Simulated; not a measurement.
**Redistribution: C3H7Br + CH3F → C3H7F + CH3Br**

Species: C3H7Br (2-bromopropane) `CC(C)Br`, singlet; CH3F (fluoromethane) `CF`, singlet; C3H7F (2-fluoropropane) `CC(C)F`, singlet; CH3Br (bromomethane) `CBr`, singlet. The partners trade Br for F; both sit on C, so the bond types are kept.

Shapes, held fixed at every level: PBE0-D4/def2-TZVP. Programs: an electronic-structure code. The zero-point and thermal change to 298 K, harmonic and unscaled (PBE0-D4/def2-TZVP), is -1.4 kJ/mol.

**The experiment to reproduce.** Tabulated heats of formation (Active Thermochemical Tables, CRC Handbook of Chemistry and Physics): C3H7Br -99.4 (CRC); CH3F -236.6 (ATcT); C3H7F -293.5 (CRC); CH3Br -36.4 (ATcT) kJ/mol, which give ΔH(298 K) = +6.1 kJ/mol.

```
               level                    kind  ΔH (kJ/mol)  computed − measured core time (all species)
   PBE-D4/def2-TZVPP                     GGA        -18.2                -24.3                    20 s
r2SCAN-D4/def2-TZVPP                meta-GGA        -20.6                -26.7                    39 s
 B3LYP-D4/def2-TZVPP           global hybrid        -18.0                -24.1                    32 s
  wB97M-V/def2-TZVPP  range-separated hybrid        -20.7                -26.8                    83 s
  wB97X-V/def2-TZVPP  range-separated hybrid        -21.1                -27.2                    59 s
        MP2/def2-SVP     perturbation theory        -13.3                -19.4                       –
    CCSD(T)/def2-SVP   coupled cluster or CI        -16.6                -22.7                    40 s
  CCSD(T)/def2-TZVPP   coupled cluster or CI        -16.2                -22.3                  15 min
```

Nearest: MP2/def2-SVP (-19.4); farthest: wB97X-V/def2-TZVPP (-27.2). 0 of 8 levels lie within 10 kJ/mol. The heats of C3H7Br come from older tables and can be uncertain by 10 kJ/mol or more. The tabulated value of C3H7F is in doubt (older tables, estimates, or at odds with other calculations) and kept here. Relativity is left out for Br. Outer-core shells of Br are correlated in most correlated rows, in sets that cover them unevenly. Core time is wall time times threads, on shared x86 and Arm servers, and rough.

Run times: 32 timed runs behind this (inputs of 5 to 11 atoms) needed 0.25 s to 3.1 min of wall time each (median 4.3 s), on 2 to 4 threads of Arm Neoverse V1 (where recorded). For example: PBE-D4/def2-TZVPP single point (4 runs), 0.7 to 2.6 s each; CCSD(T)/def2-SVP single point (4 runs), 0.25 to 7.5 s each; r2SCAN-D4/def2-TZVPP single point (4 runs), 1.4 to 5.5 s each; wB97X-V/def2-TZVPP single point (4 runs), 1.8 to 8 s each; CCSD(T)/def2-TZVPP single point (4 runs), 1.5 s to 3.1 min each; PBE0-D4/def2-TZVP vibrational analysis (4 runs), 7.5 s to 2.5 min each. Each time covers all that its run computed. Some hosts were shared with other jobs. The program was a development build.
